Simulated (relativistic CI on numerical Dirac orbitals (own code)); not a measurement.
# Es XLV: q coefficients and field-shift factors

Method of calculation: Dirac-Coulomb-Breit CI, separate exchange-only KLI orbitals for each configuration, derivatives by finite differences, unscaled Slater integrals, QED left out (own radial code, finite nucleus).

Configurations in the expansion (outside the closed core [Ar] 3d10 4p6 4d10): 4s2.4f9, 4s.4f10, 4f11, 4f10.5s, 4f9.5s2. Levels of other configurations are missing.

With x = (α/α₀)² − 1 an excitation energy changes as ω = ω₀ + qx; K = 2q/ω₀ is the relative enhancement. Terms are leading LS components, so labels can repeat. The field-shift factor is F = δν/δ⟨r²⟩ for the transition from the lowest level.

Lowest level 4s2.4f9 4I°_15/2.

```
           Level  ω₀ (cm⁻¹)  q (cm⁻¹)        K  F (GHz/fm²)
 4s2.4f9 4F°_9/2    36784.6     282.4   0.0154         1.09
4s2.4f9 4G°_11/2    48515.1      7600    0.313         2.49
 4s2.4f9 2P°_3/2    66433.6    -828.4  -0.0249         1.84
 4s2.4f9 2D°_5/2   109708.5     13330    0.243         5.16
 4s2.4f9 2F°_7/2   122291.2     35900    0.587         8.49
4s2.4f9 6H°_13/2   133656.0    149100     2.23           24
4s2.4f9 6H°_15/2   147409.8    131500     1.78         22.2
4s2.4f9 6F°_11/2   158502.7    152100     1.92         25.2
 4s2.4f9 4F°_7/2   165965.8    147500     1.78         24.7
 4s2.4f9 6F°_9/2   167706.5    152500     1.82         25.4
4s2.4f9 4K°_17/2   177833.8    132400     1.49         23.5
4s2.4f9 4M°_21/2   182386.2    131300     1.44         23.8
 4s2.4f9 4D°_1/2   185043.2    147700      1.6         25.3
4s2.4f9 4L°_19/2   185396.3    131700     1.42         23.9
 4s2.4f9 4D°_5/2   189555.2    152100      1.6         26.1
4s2.4f9 4H°_13/2   207343.0    141900     1.37         25.6
4s2.4f9 2I°_11/2   213385.8    139800     1.31         25.5
 4s2.4f9 2H°_9/2   215805.8    141300     1.31         25.7
 4s2.4f9 4G°_5/2   217062.1    160000     1.47           28
 4s2.4f9 4P°_3/2   225995.0    147400      1.3         26.7
4s2.4f9 2K°_15/2   226624.7    137500     1.21         25.8
 4s2.4f9 6P°_7/2   234117.1    153700     1.31         27.8
 4s2.4f9 2H°_9/2   234979.5    141800     1.21         26.5
```

At this charge energies of transitions that change n are usually good to better than 1 %, and those within a shell (Δn = 0) to a few per cent.
